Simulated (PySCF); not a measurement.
Bonds (- single, = double, # triple, : aromatic): C1#C2 1.201 Å, C2-C3 1.409 Å, C3:C4 1.371 Å, C4:P5 1.759 Å, P5:C6 1.719 Å, C6-C7 1.486 Å, C7-F8 1.344 Å, C7-F9 1.344 Å, C7-F10 1.341 Å, C6:O11 1.344 Å, O11:C3 1.338 Å. C1 carries H12; C4 carries H13.

PySCF calculation with structure optimised with GFN2-xTB and NMR shieldings at PBE0/pcSseg-1/GIAO; single conformer, isolated molecule, no relativistic terms, averaged over atoms made equivalent by symmetry, fast rotation or ring inversion.

Chemical shifts δ = σref − σ; ¹³C, ¹H vs TMS; H3PO4 for ³¹P; CFCl3 for ¹⁹F; H2O for ¹⁷O, all at this level.

| atoms | nucleus | count | Hirshfeld charge | δ (ppm) |
| --- | --- | --- | --- | --- |
| H13 | ¹H | 1 | 0.06 | 7.84 |
| F8/F9/F10 | ¹⁹F | 3 | -0.09 | ? |
| C1 | ¹³C | 1 | -0.07 | 94.7 |
| C3 | ¹³C | 1 | 0.08 | 151.8 |
| C2 | ¹³C | 1 | -0.05 | ? |
| P5 | ³¹P | 1 | 0.10 | 158.4 |
| C7 | ¹³C | 1 | 0.24 | 129.5 |
| C4 | ¹³C | 1 | -0.12 | 143.7 |
| C6 | ¹³C | 1 | -0.03 | 189.8 |
| O11 | ¹⁷O | 1 | -0.03 | ? |
| H12 | ¹H | 1 | 0.11 | 3.23 |

Question: Fill in the missing shifts.

Answer: 
- C2: 77.6 ppm, alkyne carbon; sp carbons lie upfield of alkene carbons because the cylindrical π system leaves one tensor component strongly shielded
- F8/F9/F10: -75.8 ppm, fluorine of a CF3 group
- O11: 360.1 ppm, aromatic ring oxygen

Shifts are as computed. Against solution values, carbons near 30 ppm lie about +3 ppm off and those near 130 ppm about +5 ppm. Of 1211 compounds with measured shifts, 218 miss one by over three times the rms of a fit or turn the order of signals round; such compounds aren't used in these exercises. Unscaled 19F shifts against computed CFCl3 carry errors that often reach 10 to 50 ppm. Unscaled 17O shifts of doubly bonded oxygen tend to come out too high, by tens of ppm or more. Experimental scales use liquid or dissolved standards, which lie at an offset from isolated H2O (liquid H2O: subtract about 36 ppm) and H3PO4.

Time and hardware: the PBE0/pcSseg-1 NMR shielding run behind this (13 atoms in its input) took 90 s on one thread (processor not recorded).
